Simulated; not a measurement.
Isolated molecules relaxed with PBE0-D4/def2-TZVP; ΔE leaves out vibrations. CCSD(T)/CBS adds triple-zeta CCSD(T) − MP2 to the extrapolated MP2 energy (def2 sets, frozen cores). DFT in def2-TZVPP. B3LYP here is the variant with VWN-RPA as its local correlation; programs differ in this. For Ge, K outer-core shells are correlated without core-valence functions, which leaves a few kJ/mol of doubt a bond. Scalar relativity is left out up to krypton. One conformer a species, not always the lowest.

Consider the redistribution: `C[NH][GeH]([F])[F]` + `C[O][K]` → `C[NH][GeH]([F])[O]C` + `[F][K]`.

Q: Is it downhill or uphill in electronic energy at CCSD(T)/CBS, and by how much? (An estimate is asked.)

A: The calculation gave: Downhill: ΔE = -43.3 kJ/mol.

Q: What do these levels give: PBE0-D4, ωB97X-V, ωB97M-V, B2PLYP, PBE0, B3LYP, HF/def2-TZVPP, MP2/def2-TZVPP, SCS-MP2/def2-TZVPP, CCSD(T)/def2-TZVPP, SCS-MP2/def2-QZVPP, MP2/CBS(def2)? (An estimate is asked.)

A: the program gave: PBE0-D4 -39.3, ωB97X-V -41.0, ωB97M-V -38.7, B2PLYP -37.0, PBE0 -36.6, B3LYP -36.2, HF/def2-TZVPP -36.1, MP2/def2-TZVPP -38.3, SCS-MP2/def2-TZVPP -37.3, CCSD(T)/def2-TZVPP -37.2, SCS-MP2/def2-QZVPP -40.6, MP2/CBS(def2) -44.3 kJ/mol.

Largest T1 diagnostic among the species: 0.012.

The D4 term adds −4.7 kJ/mol with B3LYP and −2.7 kJ/mol with PBE0; it sums over pairs of atoms, weighted by their polarisabilities, and B3LYP, whose exchange is more repulsive, gets the larger term.

Wall times of runs on species here (2 to 14 atoms): PBE0-D4/def2-TZVPP single point (4 runs), 0.4 to 2.9 s each on 2 to 4 threads, plus one NVIDIA H100 GPU for one of the runs; PBE0-D4/def2-TZVP vibrational analysis (3 runs), 3.5 to 87 s each on 2 to 4 threads. They ran on AMD EPYC 7R13 or Intel Xeon Platinum 8581C (where recorded). Some hosts and some GPUs were shared, and the program was a development build.
